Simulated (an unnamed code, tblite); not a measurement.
Cost and result up the ladder for Ti(1,3-C5H3Me2)Cl3 (C₇H₉Cl₃Ti) (20 atoms). Total charge 0; singlet. Geometry: r2SCAN-D4/def2-SVP.

Cartesian coordinates in Å:
```
Ti -0.533 0.908 -1.044
C -2.006 -1.744 0.390
C -0.682 -1.076 0.211
C -0.120 -0.074 1.052
C 1.133 0.340 0.519
C 2.028 1.399 1.076
C 1.355 -0.431 -0.660
C 0.249 -1.296 -0.848
H -2.408 -2.089 -0.573
H -1.909 -2.619 1.055
H -2.738 -1.059 0.844
H -0.603 0.354 1.931
H 2.715 0.967 1.824
H 2.634 1.861 0.283
H 1.446 2.190 1.572
H 2.205 -0.320 -1.335
H 0.094 -1.968 -1.692
Cl -1.890 0.108 -2.614
Cl 0.853 2.266 -2.130
Cl -1.823 2.281 0.138
```

The unnamed code on 6 threads of Intel Xeon 6975P-C on a shared host; xTB runs through tblite. Times are rough, summed over both states, and most runs start from the orbitals of an earlier one. PBE0-D4/def2-TZVP serves as the yardstick here, not as an exact answer. The other state is a doublet.

The xTB rows come from tblite. B3LYP takes the VWN-RPA correlation.

Raw xTB energies of ions are shifted by several eV.

| level | functions | wall time | vertical IE (eV) | difference from PBE0-D4/def2-TZVP (eV) |
| --- | --- | --- | --- | --- |
| GFN2-xTB | 73 | – | 13.00 | 3.99 |
| GFN1-xTB | 82 | – | 14.23 | 5.22 |
| PBE-D4/def2-TZVP | 427 | 24 s | 8.70 | -0.31 |
| B3LYP-D4/def2-TZVP | 427 | 34 s | 8.98 | -0.03 |
| PBE0-D4/def2-TZVP (with forces) | 427 | 46 s | 9.01 | 0.00 |
